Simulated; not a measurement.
# What each rung costs, and what it gives

Saddle point of CH5AlF2O, closed shell (CH₃AlF₂ ([CH3][Al]([F])[F]) + H₂O → AlHOF₂ ([OH][Al]([F])[F]) + CH₄; bonds formed: C2–H5; dative contacts that become bonds: Al1–O6; bonds broken: Al1–C2, H5–O6), PBE0-D4/def2-TZVP structure:

Al1  (-0.051, -1.001, 0.296)
C2  (0.802, 0.779, -0.368)
F3  (0.343, -2.262, -0.684)
F4  (0.100, -1.208, 1.926)
H5  (-0.651, 0.583, -0.262)
O6  (-1.610, -0.147, -0.111)
H7  (1.526, 0.865, 0.450)
H8  (1.315, 0.476, -1.283)
H9  (0.463, 1.808, -0.536)
H10  (-2.238, 0.108, 0.571)
(Å)

Barriers are electronic and count from the start structure reached by relaxing down the imaginary mode.

Basis: as named in each row; cores frozen in the correlated methods. B3LYP uses VWN-RPA correlation. Extrapolation: Hartree–Fock as exp(−7.88 √X), correlation as X^−2.97.

Times are rough, for one single point on 4 threads of a shared host (Intel Xeon).

The estimate by CCSD(T) at an estimated basis limit (MP2 extrapolated from triple and quadruple zeta, plus CCSD(T) − MP2 in triple zeta) is 0.991 eV.

```
      method       basis  time (s)  barrier (eV)  method less estimate
          HF      STO-3G   under 1         2.237                 1.246
      PBE-D4      STO-3G         1         0.832                -0.158
       SPW92    def2-SVP         2         0.541                -0.450
      PBE-D4    def2-SVP         2         0.730                -0.261
     PBE0-D4    def2-SVP         2         0.900                -0.091
    B3LYP-D4       6-31G         3         1.257                 0.266
       SPW92  def2-TZVPP         4         0.533                -0.458
      PBE-D4  def2-TZVPP         5         0.715                -0.276
     BLYP-D4  def2-TZVPP         6         0.825                -0.166
    B3LYP-D4  def2-TZVPP         6         0.925                -0.066
     wB97M-V    def2-SVP         7         0.997                 0.006
     PBE0-D4  def2-TZVPP         7         0.853                -0.138
    BHLYP-D4  def2-TZVPP         8         1.095                 0.104
  r2SCAN0-D4  def2-TZVPP         9         0.887                -0.103
   r2SCAN-D4  def2-TZVPP         9         0.779                -0.212
CAM-B3LYP-D4  def2-TZVPP        10         0.950                -0.041
     CCSD(T)    def2-SVP        11         1.137                 0.146
      B2PLYP  def2-TZVPP        11         0.955                -0.036
  RPA on PBE  def2-TZVPP        12         0.983                -0.007
      B97M-V  def2-TZVPP        14         0.953                -0.038
    PBE-QIDH  def2-TZVPP        14         0.939                -0.052
     wB97M-V  def2-TZVPP        15         0.962                -0.029
     wB97X-V  def2-TZVPP        17         0.960                -0.031
         MP2  def2-QZVPP        48         0.914                -0.077
     CCSD(T)  def2-TZVPP       170         0.998                 0.007
```

All methods are single points on the PBE0-D4 structures.

T1 diagnostic: at most 0.012.

The step is the kind of ligand exchange by which a precursor binds to a hydroxyl group, or is hydrolysed, in atomic layer deposition of oxides.

Labels in which every atom is bracketed show which atoms are joined, not bond orders.
